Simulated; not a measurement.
The first iterations of a band of C2H6FIn + H2 (12 atoms, charge 0, multiplicity 1).

Level of theory: RKS PBE0-D4/def2-SVP.

```json
{
  "movable images": "9",
  "climbing image": "yes",
  "spring": "5.0 eV/Å²",
  "optimiser": "fire",
  "start path": "through a guess of the saddle point",
  "force threshold": "0.03 eV/Å",
  "iteration limit": "23",
  "end points": "relaxed",
  "largest step": "0.02 Å"
}
```

Image 0:

```xyz
12
Properties=species:S:1:pos:R:3
In 0.235 -0.316 -0.179
F 1.897 0.468 -0.959
C 0.613 -0.903 1.848
C -1.315 -0.308 -1.659
H 0.924 2.299 -0.134
H 0.358 2.668 0.229
H 1.689 -0.814 2.047
H 0.062 -0.242 2.533
H 0.288 -1.939 2.025
H -1.662 -1.332 -1.859
H -2.171 0.288 -1.309
H -0.918 0.131 -2.584
```

Image 10:

```xyz
12
Properties=species:S:1:pos:R:3
In -0.154 0.334 0.139
F 2.036 1.124 -0.923
C 0.513 -0.848 1.817
C -1.344 -0.284 -1.553
H 1.556 1.846 -0.540
H 0.148 2.105 0.269
H 1.610 -0.800 1.885
H 0.097 -0.438 2.749
H 0.208 -1.899 1.722
H -1.497 -1.372 -1.567
H -2.326 0.212 -1.513
H -0.848 0.021 -2.486
```

| iteration | highest image above the first end (eV) | largest band force component (eV/Å) |
| --- | --- | --- |
| 1 | 0.944 | 1.426 |
| 2 | 0.878 | 1.156 |
| 3 | 0.828 | 0.876 |
| 4 | 0.789 | 0.651 |
| 5 | 0.764 | 0.603 |
| 6 | 0.725 | 0.514 |
| 7 | 0.711 | 0.488 |

Does the band converge within its limit, and where does its top end?

The run ended unconverged. It ended after 23 iterations with the highest image 0.629 eV above the first end. The band didn't meet its force threshold, so its energies are provisional: the largest band force was still 0.07 eV/Å, and over the last iterations the top stayed at 0.63 eV. The orbitals stay closed-shell, which can raise the energy where a bond breaks towards radicals; this wasn't checked here.

The run took 10 min on 2 threads of AMD EPYC 7R43 64-Core Processor (Zen 3) (shared host), peak memory 0.28 GiB.
